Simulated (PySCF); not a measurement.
Gas-phase reaction: 2 GeCl2 + 4 ClF + GeH3Cl = 3 GeHCl3 + 4 F. Level: PBE0/def2-QZVP†; standard pressure 1 bar.

Computed with PySCF and rigid-rotor harmonic-oscillator thermochemistry at 1 bar. † marks an energy on the PBE0/def2-TZVP geometry and frequencies. Open shells (unrestricted): F (multiplicity 2, electronic degeneracy 6); the rest are closed-shell singlets. Spin-orbit splitting is ignored; it lowers the true energy and changes the entropy of F. Ge: all electrons, no relativistic terms. The harmonic model lacks anharmonicity and excited electronic states, which grow with temperature; levels with a mode under 35 cm⁻¹ are left out.

| T (K) | 1000/T (1/K) | log10 K |
|---|---|---|
| 800 | 1.2500 | 6.57 |
| 1000 | 1.0000 | ? |
| 1200 | 0.8333 | 3.52 |
| 1400 | 0.7143 | 2.72 |
| 1600 | 0.6250 | 2.15 |
| 1800 | 0.5556 | 1.73 |

Question: Fit log10 K = a + b·(1000/T) to the five rows, get the mean ΔH° and ΔS°, and predict log10 K at 1000 K.

Answer: Means: 1000/T = 0.7956, log10 K = 3.338. Sums of products about the means: Sxy = 2.11432, Sxx = 0.301215, so b = Sxy/Sxx = 7.02 and a = 3.338 − (7.02)×0.7956 = -2.25.
ΔH° = −R ln 10 × 1000 K × b = −19.145 × (7.02) = -134 kJ; ΔS° = R ln 10 × a = -43 J/K. The run's own values go from -146 kJ and -57 J/K at 800 K to -112 kJ and -29 J/K at 1800 K.
Prediction at 1000 K: -2.25 + (7.02)×1.0000 = 4.77. The computed value is 4.70, 0.07 from the line.
For scale, ΔH°(298 K) is -165 kJ at this level, -147 kJ at ωB97M-V/def2-TZVP†, and runs from -771 to 203 kJ over the 20 levels computed.
